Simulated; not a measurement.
Reactions of `[BH2][Al]([CH3])[NH2]`.

Program: an electronic-structure code. Geometries: PBE0-D4/def2-TZVP. ΔE: electronic, gas phase. CCSD(T)/CBS adds triple-zeta CCSD(T) − MP2 to the extrapolated MP2 energy (def2 sets, frozen cores). This one scheme is used for every species, atoms too. No spin–orbit coupling; open shells (•) take unrestricted orbitals. Spin–orbit coupling would lower the free atoms: a little for Al, B, C. One conformer a species, not always the lowest.

Question: Order these by ΔE at CCSD(T)/CBS, lowest first. (Estimate.)
A. `[BH2][Al]([CH3])[NH2]` + `[OH][AlH2]` → `[BH2][Al]([CH3])[O][AlH2]` + NH₃
B. `[BH2][Al]([CH3])[NH2]` + NH₃ → `[CH3][Al]([NH2])[NH2]` + BH₃
C. `[BH2][Al]([CH3])[NH2]` + H₂ → `[BH2][AlH][CH3]` + NH₃
D. `[BH2][Al]([CH3])[NH2]` → Al• + B• + C• + 7 H• + N•
E. `[BH2][Al]([CH3])[NH2]` → `[CH3][Al][NH2]`• + `[BH2]`•
F. `[BH2][Al]([CH3])[NH2]` + H₂O → `[CH3][Al]([NH2])[OH]` + BH₃
G. `[BH2][Al]([CH3])[NH2]` + `CC` → `[BH2][Al]([CH3])[CH2]C` + NH₃
H. `[BH2][Al]([CH3])[NH2]` + CH₄ → `[BH2][Al]([CH3])[CH3]` + NH₃

Answer: F (-164.7 kJ/mol), B (-115.7 kJ/mol), A (-68.3 kJ/mol), C (+79.1 kJ/mol), H (+104.2 kJ/mol), G (+113.0 kJ/mol), E (+337.3 kJ/mol), D (+3713.6 kJ/mol).

Largest T1 diagnostic: 0.018, for Al•.

Wall-clock times of runs on species here (2 to 15 atoms): PBE0-D4/def2-TZVP relaxation (16 runs), 0.15 s to 3.2 min each; PBE0-D4/def2-TZVP vibrational analysis (15 runs), 0.15 s to 2.9 min each. They ran on 2 to 4 threads of various AMD EPYC, Arm Neoverse and Intel Xeon processors (where recorded). Some hosts were shared with other jobs. The program was a development build.
